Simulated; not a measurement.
CH5FOSi can be A, `FCO[SiH3]`, or B, `C[SiH](O)F`.

Isolated molecules relaxed with PBE0-D4/def2-TZVP; ΔE leaves out vibrations. CCSD(T)/CBS is the MP2 limit (def2-TZVPP, def2-QZVPP) plus CCSD(T) − MP2 in def2-TZVPP, frozen cores. DFT in def2-TZVPP. Each species was taken in one conformer, which may not be the lowest.

Which is lower in electronic energy at CCSD(T)/CBS, and by how much? (Estimate.)

The calculation gave: B, by 75.4 kcal/mol.

Give E(B) − E(A) in kcal/mol with CCSD(T)/def2-TZVPP, B2PLYP, LDA (SPW92), PBE0-D4, PBE-D4, HF/def2-TZVPP, r2SCAN-D4. (Best estimate.)

Computed: CCSD(T)/def2-TZVPP -73.3, B2PLYP -73.2, LDA (SPW92) -70.6, PBE0-D4 -72.0, PBE-D4 -70.3, HF/def2-TZVPP -70.2, r2SCAN-D4 -73.7. None reverses the order clearly.

Does the order hold for the free energy at 298.15 K (harmonic terms from PBE0-D4)? (An estimate is asked.)

Computed: Yes: G(B) − G(A) = -73.8 kcal/mol, for one conformer each.

Largest T1 diagnostic: 0.012.

From r2SCAN to r2SCAN0 (25 % exact exchange), in def2-TZVPP and without D4, E(B) − E(A) moves by −0.8 kcal/mol. In def2-TZVPP, CCSD(T) changes the Hartree–Fock value by −3.1 kcal/mol (the triples alone add +0.1 kcal/mol) and MP2 changes it by −6.6 kcal/mol.

Wall times of runs on species here (9 atoms): PBE-D4/def2-TZVPP single point (2 runs), 2.5 to 2.9 s each; PBE0-D4/def2-TZVP vibrational analysis (2 runs), 1.8 to 2 min each. They ran on 2 threads of Arm Neoverse V1 (where recorded). Some hosts were shared, so the times are rough. The program was a development build.
